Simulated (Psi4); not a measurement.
C4H12Ge, singlet, at a GFN2-xTB geometry. Base run: TPSS/3-21G (Psi4).

Geometry (Å):
```xyz
17

C     -0.2395    -1.0660    -1.6599
Ge     0.0000     0.0000     0.0000
C     -0.0672     1.9365    -0.4409
C     -1.4523    -0.4379     1.2837
C      1.7590    -0.4327     0.8171
H     -1.1957    -0.8462    -2.1254
H     -0.2064    -2.1298    -1.4439
H      0.5441    -0.8434    -2.3782
H      0.0616     2.5407     0.4523
H     -1.0211     2.1976    -0.8896
H      0.7187     2.2004    -1.1424
H     -2.4253    -0.2095     0.8587
H     -1.4359    -1.4930     1.5402
H     -1.3426     0.1336     2.2007
H      1.8196    -1.4878     1.0672
H      2.5700    -0.2014     0.1328
H      1.9129     0.1389     1.7276
```
All else is at Psi4's defaults (density fitting, Cartesian functions).
Base energy -2225.79018 Eh.

Variants of this job, named by their change:

```csv
change,ΔE vs base (eV),<S^2>,SCF cycles,dipole (D),outcome
base,0.00,0.000,7,0.00,converged
charge = 1; multiplicity = 2,9.50,0.752,25,-,converged
charge = 0; multiplicity = 3,8.42,2.002,29,0.30,converged
charge = 0; multiplicity = 5,16.65,6.004,21,0.19,converged
charge = 2; multiplicity = 1,-,-,-,-,cut at the time limit
reference = unrestricted,0.00,0.000,7,0.00,converged
charge = -1; multiplicity = 2,___,___,9,-,converged
charge = 1; multiplicity = 4,___,___,21,-,converged
```

**Question.** Some entries are withheld; supply them.

**Answer.** 
- charge = -1; multiplicity = 2, ΔE vs base (eV): 4.31
- charge = -1; multiplicity = 2, <S^2>: 0.750
- charge = 1; multiplicity = 4, ΔE vs base (eV): 17.87
- charge = 1; multiplicity = 4, <S^2>: 3.754

Open shells are given as the SCF converged; they aren't shown to be the lowest states, and a large step between rows can be another state.

All states are at the same geometry, so the differences are vertical. Another spin state of an ion may lie lower. Anions depend strongly on diffuse functions, and one that lies above the neutral species isn't bound at this level. A row whose <S^2> is well above S(S+1) is a mixture of spin states.
